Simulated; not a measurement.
SiMe2(OiPr)2 (C₈H₂₀O₂Si) was relaxed with r2SCAN-D4 (def2-SVP) in these states: charge +1 doublet, neutral singlet. The geometries follow in no particular order.

A:

```xyz
31

Si    0.899   -0.273   -0.489
C     1.926    0.768   -1.648
H     2.992    0.510   -1.538
H     1.820    1.841   -1.418
H     1.654    0.613   -2.705
C     1.037   -2.091   -0.895
H     2.065   -2.450   -0.725
H     0.775   -2.298   -1.945
H     0.364   -2.685   -0.257
O    -0.706    0.203   -0.497
C    -1.431    0.861   -1.527
C    -2.665    1.482   -0.896
C    -1.779   -0.118   -2.641
H    -0.804    1.674   -1.953
H    -3.301    0.694   -0.461
H    -3.255    2.039   -1.641
H    -2.376    2.172   -0.090
H    -0.869   -0.531   -3.106
H    -2.366   -0.957   -2.234
H    -2.369    0.372   -3.432
O     1.456   -0.002    1.056
C     0.682    0.157    2.242
C     1.641    0.538    3.356
C    -0.104   -1.110    2.555
H    -0.040    0.984    2.084
H     2.365   -0.275    3.525
H     1.099    0.729    4.296
H     2.203    1.444    3.083
H    -0.824   -1.325    1.750
H     0.581   -1.967    2.660
H    -0.669   -0.999    3.494
```

B:

```csv
atom,x (Å),y (Å),z (Å)
Si1,-0.487,0.925,-0.300
C2,-0.978,1.376,-2.056
H3,-1.931,1.926,-2.042
H4,-1.085,0.458,-2.652
H5,-0.184,2.012,-2.478
C6,-0.330,2.407,0.841
H7,-1.309,2.906,0.900
H8,0.422,3.092,0.420
H9,-0.016,2.072,1.840
O10,0.830,-0.071,-0.241
C11,2.093,-0.107,-0.932
C12,2.896,-1.260,-0.372
C13,2.795,1.241,-0.833
H14,1.856,-0.306,-2.000
H15,3.142,-1.079,0.687
H16,3.835,-1.374,-0.932
H17,2.333,-2.202,-0.447
H18,2.204,2.051,-1.292
H19,2.992,1.492,0.222
H20,3.758,1.198,-1.363
O21,-1.784,0.036,0.305
C22,-1.799,-1.322,0.702
C23,-3.211,-1.849,0.647
C24,-1.163,-1.419,2.113
H25,-1.110,-1.879,0.026
H26,-3.864,-1.295,1.339
H27,-3.226,-2.911,0.931
H28,-3.620,-1.749,-0.369
H29,-0.123,-1.065,2.102
H30,-1.761,-0.826,2.820
H31,-1.174,-2.477,2.413
```

**Question.** Judge from the bond lengths which geometry belongs to which state (an estimate).

**Answer.** A is the neutral singlet (C22–C24 1.523 Å, Si1–O10 1.674 Å, Si1–O21 1.664 Å); B is the charge +1 doublet (C22–C24 1.551 Å, Si1–O10 1.652 Å, Si1–O21 1.685 Å).

Run times: of two timed runs behind this (r2SCAN-D4/def2-SVP relaxation; inputs of 31 atoms), the shorter took 36 s of wall time and the longer 65 s, on one NVIDIA H100 GPU, with 2 threads of AMD EPYC 7R13. Launch command: `dft run in.yaml --threads 2 --pin off --events-out ev --progress --plain --max-ram 32768MiB --backend cuda --devices 0, --max-vram 18GiB`. The hosts and some GPUs were shared, and the program was a development build.
